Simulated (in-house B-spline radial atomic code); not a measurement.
Ionisation energies with and without relativity, with size and susceptibility from the Dirac run. Dirac energy differences include first-order Breit, QED and recoil terms. NIST's values go from ground level to ground level; the uncertainty of those that are theory runs from under 0.1 % in few-electron ions to several per cent in heavy many-electron ones. Computed with a B-spline radial code for spherical atoms: non-relativistic Hartree-Fock and Dirac-Hartree-Fock, averages of the configuration (point nuclei without relativity, finite nuclei with it).

For ions that NIST doesn't list, the configuration is carried over from the isoelectronic series.

| ion | configuration | configuration after | ionisation non-relativistic (eV) | ionisation Dirac Breit and QED (eV) | tabulated value (eV) | tabulated kind | radius at density 0.001 (bohr) | diamagnetic susceptibility (10⁻⁶ cm³/mol) |
| --- | --- | --- | --- | --- | --- | --- | --- | --- |
| C+ | [He] 2s2 2p1 | [He] 2s2 | 24.05 | 24.04 | 24.38314 | measured | 3.163 | -6.3784 |
| F+ | [He] 2s2 2p4 | [He] 2s2 2p3 | 36.56 | 36.55 | 34.97081 | measured | 2.698 | -5.6347 |
| Co+ | [Ar] 3d8 | [Ar] 3d7 | 16.03 | 15.88 | 17.0844 | measured | 3.289 | -15.632 |
| Ru+ | [Kr] 4d7 | [Kr] 4d6 | 16.49 | 16.17 | 16.76 | semi-empirical | 3.762 | -29.274 |
| Pm+ | [Xe] 4f5 6s1 | [Xe] 4f5 | 9.66 | 10.12 | 10.938 | semi-empirical | 4.61 | -48.402 |
| At+ | [Xe] 4f14 5d10 6s2 6p4 | [Xe] 4f14 5d10 6s2 6p3 | 17.77 | 18.10 | 17.88 | semi-empirical | 4.343 | -50.983 |
| Ts+ | [Rn] 5f14 6d10 7s2 7p4 | [Rn] 5f14 6d10 7s2 7p3 | 16.34 | 17.77 | - | - | 4.545 | -66.042 |

Cost: 28 timed runs behind this took 0.02 to 2.4 s of wall time each (median 0.26 s), on one thread (processor not recorded).
